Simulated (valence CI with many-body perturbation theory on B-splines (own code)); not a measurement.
## From CI to CI+MBPT in Es⁵⁸⁺

Computed by valence CI with perturbative core correlation (CI+MBPT): five valence electrons over a frozen Dirac-Fock core [Kr], radial functions for each j: 7 s, 7 p, 8 d, 6 f, 4 g, 1 h, with the one-electron correlation potential Σ1 (screened to all orders), the two-electron term Σ2, the three-electron term Σ3, Breit, model QED; selected single and double excitations, second order for the rest (own B-spline code, finite nucleus).

The last digits are not significant, and no measured levels were compared; by estimate large intervals hold to a few tenths of a per cent, small ones and those within an open d or f shell to about a per cent. The list stops below the first excitations out of the core. Only levels of the ground parity were solved; by the run's estimate the other parity begins above the list, which can be wrong where configurations are misplaced.

Each rung adds one term. CI alone is the Dirac-Coulomb CI over the frozen core; QED comes last and gives the full result, which names the levels. Energies are above (4d3/2^4 4d5/2) J=5/2 on the same rung, in cm⁻¹.

Levels are named by their leading jj configuration (3d3/2^4 stands for four electrons in 3d with j = 3/2), which in mixed levels can hold well under half, so a name can repeat and another be missing. Letters in brackets count levels of one name in rising energy.

```tsv
Level	CI alone
(4d3/2^3 4d5/2^2) J=5/2 [a]	614360
(4d3/2^3 4d5/2^2) J=7/2 [a]	672575
(4d3/2^3 4d5/2^2) J=3/2 [a]	678136
(4d3/2^3 4d5/2^2) J=11/2	688694
(4d3/2^3 4d5/2^2) J=9/2	711402
(4d3/2^3 4d5/2^2) J=5/2 [b]	727711
(4d3/2^3 4d5/2^2) J=7/2 [b]	748424
(4d3/2^3 4d5/2^2) J=1/2	748714
(4d3/2^3 4d5/2^2) J=3/2 [b]	833761
(4d3/2^2 4d5/2^3) J=5/2 [a]	1276770
(4d3/2^2 4d5/2^3) J=7/2 [a]	1326150
(4d3/2^2 4d5/2^3) J=11/2	1337020
(4d3/2^2 4d5/2^3) J=9/2 [a]	1342450
(4d3/2^2 4d5/2^3) J=1/2 [a]	1357500
(4d3/2^2 4d5/2^3) J=13/2	1369970
(4d3/2^2 4d5/2^3) J=3/2 [a]	1364380
```

(1) What do these energies become with core correlation, Breit and QED?

(2) How does the ionisation energy move along the ladder, and which term matters most?

Answers

(1) (4d3/2^3 4d5/2^2) J=5/2 [a] 611187 (-3173); (4d3/2^3 4d5/2^2) J=7/2 [a] 664479 (-8096); (4d3/2^3 4d5/2^2) J=3/2 [a] 673276 (-4860); (4d3/2^3 4d5/2^2) J=11/2 675313 (-13381); (4d3/2^3 4d5/2^2) J=9/2 699663 (-11739); (4d3/2^3 4d5/2^2) J=5/2 [b] 718251 (-9460); (4d3/2^3 4d5/2^2) J=7/2 [b] 736576 (-11848); (4d3/2^3 4d5/2^2) J=1/2 740651 (-8063); (4d3/2^3 4d5/2^2) J=3/2 [b] 826466 (-7296); (4d3/2^2 4d5/2^3) J=5/2 [a] 1268750 (-8024); (4d3/2^2 4d5/2^3) J=7/2 [a] 1313080 (-13068); (4d3/2^2 4d5/2^3) J=11/2 1319060 (-17958); (4d3/2^2 4d5/2^3) J=9/2 [a] 1326280 (-16170); (4d3/2^2 4d5/2^3) J=1/2 [a] 1346480 (-11014); (4d3/2^2 4d5/2^3) J=13/2 1346950 (-23015); (4d3/2^2 4d5/2^3) J=3/2 [a] 1355820 (-8562).

(2) CI alone 3691.7, + Σ1 3694.6, + Σ2 3698.6, + Σ3 3698.5, + Breit 3696.4, + QED 3696.4 eV. The largest step is Σ2, 4.0 eV. NIST lists 3694 ± 6 eV (theoretical).

Timing: the calculation behind this took 3.5 min of wall time on one thread of Arm Neoverse V2. The host was shared, so the time is rough.
